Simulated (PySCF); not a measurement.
How methods differ on the ionisation energy of Rf⁷³⁺

Rf⁷³⁺ [Ar] 3d10 4s2 4p1 (2P) → Rf⁷⁴⁺ [Ar] 3d10 4s2 (1S), as a difference of total energies. All numbers are calculated (PySCF 2.14, the spin-free X2C one-electron Hamiltonian (Gaussian nucleus), in an even-tempered Gaussian basis (17 s from 13 bohr⁻², ratio 2.5; 14 p from 17 bohr⁻², ratio 2.5; 7 d from 30 bohr⁻², ratio 2.5; 4 f from 79 bohr⁻², ratio 2.7; 4 g from 120 bohr⁻², ratio 2.7)). Correlated levels: outer shells: [Ne] frozen; virtual orbitals above 40 to 60 times the deepest correlated orbital energy dropped. The calculations carry no spin-orbit coupling.

```json
{"method": "UHF", "ionisation energy (eV)": "5745.4"}
{"method": "LDA", "ionisation energy (eV)": "5749.0"}
{"method": "PBE", "ionisation energy (eV)": "5748.6"}
{"method": "PBE0", "ionisation energy (eV)": "5748.1"}
{"method": "r2SCAN", "ionisation energy (eV)": "5747.7"}
{"method": "PW91", "ionisation energy (eV)": "5749.5"}
{"method": "BP86", "ionisation energy (eV)": "5749.0"}
{"method": "MP2 (outer shells)", "ionisation energy (eV)": "5746.6"}
{"method": "SCS-MP2 (outer shells)", "ionisation energy (eV)": "5746.5"}
```

A first-order spin-orbit estimate (lowest level to lowest level, LS coupling) adds 350.0 eV.

Breit and QED terms and the two-electron picture change are absent.

First order in ζ underestimates the shift of j = l − 1/2 levels at high Z.

For comparison: 6200 ± 90 eV (theoretical estimate listed by NIST; NIST Atomic Spectra Database, ionization energies).
